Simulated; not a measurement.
Reaction (formal exchange of groups at the Si–Ge bond): `C=N[SiH2][GeH3]` + `F/C=C/Cl` → `C=N[SiH2]Cl` + `F/C=[CH]/[GeH3]`

Calculated with an electronic-structure code (gas phase, PBE0-D4/def2-TZVP geometries, no zero-point term in ΔE). CCSD(T)/CBS adds triple-zeta CCSD(T) − MP2 to the extrapolated MP2 energy (def2 sets, frozen cores). Double bonds are as drawn, so ΔE can hold a change between cis and trans. Functionals use def2-TZVPP. B3LYP here is the variant with VWN-RPA as its local correlation; programs differ in this. For Ge outer-core shells are correlated without core-valence functions, which leaves a few kJ/mol of doubt a bond. Scalar relativity is left out up to krypton. Each species was taken in one conformer, which may not be the lowest.

```tsv
level	ΔE (kJ/mol)	difference from CCSD(T)/CBS
B3LYP-D4	-154.5	9.9
ωB97M-V	-163.6	0.8
PBE	-140.6	23.8
r2SCAN	-157.2	7.2
PBE0	-149.6	14.8
HF/def2-TZVPP	-177.8	-13.4
CCSD(T)/def2-TZVPP	-162.5	1.9
MP2/def2-QZVPP	-173.9	-9.5
HF/CBS(def2)	-178.4	-14.0
CCSD/CBS(def2)	-166.4	-2.0
CCSD(T)/CBS	-164.4	0
```

Largest T1 diagnostic among the species: 0.013.

In def2-TZVPP, CCSD(T) changes the Hartree–Fock value by +15.3 kJ/mol (the triples alone add +2.0 kJ/mol) and MP2 changes it by +5.2 kJ/mol. From PBE to PBE0 (25 % exact exchange), in def2-TZVPP and without D4, ΔE moves by −9.1 kJ/mol.

CCSD(T)/CBS has its own doubt, a few kJ/mol and more with outer-core shells, so smaller differences from it don't rank the levels.

Wall times of runs on species here (6 to 11 atoms): PBE0-D4/def2-TZVPP single point (4 runs), 1.7 to 3.5 s each on 2 to 4 threads; B97M-V/def2-TZVPP single point (2 runs), 5.5 to 12 s each on 2 threads; PBE0-D4/def2-TZVP relaxation (4 runs), 13 to 37 s each on 2 to 4 threads; PBE0-D4/def2-TZVP vibrational analysis (2 runs), 45 s to 2 min each on 2 threads. They ran on Arm Neoverse V1 or Arm Neoverse V2 (where recorded). Some hosts were shared, and the program was a development build.
